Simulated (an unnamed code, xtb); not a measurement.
PBE against PBE0 for CH4Cl2Si (SMILES C[SiH](Cl)Cl), multiplicity 1. Each level is taken at its own relaxed geometries (xtb for GFN2-xTB; the unnamed code for the rest; where no basis is named, def2-TZVP; correlated levels with the program's default frozen cores; DFT functionals carry a dispersion term only where D3 is named).

The structure compared is the lowest at PBE0 among those that both levels reach and that pass the checks made (modes over 15 cm⁻¹, clear bonding, no singlet with degenerate open orbitals and, where defined, T1 under 0.022 for singlets or 0.03 for open shells and <S²> within 0.1 of the pure value). Its geometry at PBE:

```xyz
8

C     -1.0233    -0.1429    -0.1172
Si     0.7907     0.0949     0.2182
Cl     1.8879    -1.3253    -0.8059
Cl     1.3807     1.9754    -0.4023
H     -1.2349    -0.0426    -1.1906
H     -1.3392    -1.1435     0.2118
H     -1.6093     0.6105     0.4289
H      1.1475    -0.0263     1.6572
```
Charge 0, spin multiplicity 1.

| quantity | GFN2-xTB | PBE | PBE0 | MP2 |
|---|---|---|---|---|
| mean Cl–Si bond (Å) | 2.021 | 2.066 | [?] | 2.048 |
| mean C–H bond (Å) | 1.087 | 1.099 | [?] | 1.092 |
| mean C–Si bond (Å) | 1.897 | 1.860 | [?] | 1.848 |
| mean Si–H bond (Å) | 1.457 | 1.487 | [?] | 1.469 |
| highest mode (cm⁻¹) | 3049 | 3070 | [?] | 3175 |
| harmonic zero-point energy (kcal/mol) | 30.00 | 29.89 | [?] | 31.23 |

Task: Estimate the withheld PBE0 values from the levels shown.

Result: 
- mean Cl–Si bond (Å), PBE0: 2.050
- mean C–H bond (Å), PBE0: 1.092
- mean C–Si bond (Å), PBE0: 1.848
- mean Si–H bond (Å), PBE0: 1.477
- highest mode (cm⁻¹), PBE0: 3150
- harmonic zero-point energy (kcal/mol), PBE0: 30.80

PBE − PBE0: mean Cl–Si bond (Å) +0.016; mean C–H bond (Å) +0.007; mean C–Si bond (Å) +0.012; mean Si–H bond (Å) +0.010; highest mode (cm⁻¹) -80; harmonic zero-point energy (kcal/mol) -0.91.

The ab initio and DFT runs are restricted. MP2 started from a stationary point reached with PBE0/def2-TZVP. Only some starts were tried; other isomers or loose complexes may lie lower. Modes are matched by rank, not by symmetry. 

PBE0 is itself an approximate functional, so these are differences between two approximations. Differences are taken before rounding.
Bonds are judged by distance (1.2 times the sum of covalent radii, 1.32 for bridging hydrogen, 1.5 where pieces are held stiffly; atoms across a flat four-ring of two O, N, S or halogen bridges, and doubly bridged s-block atoms, are not joined).
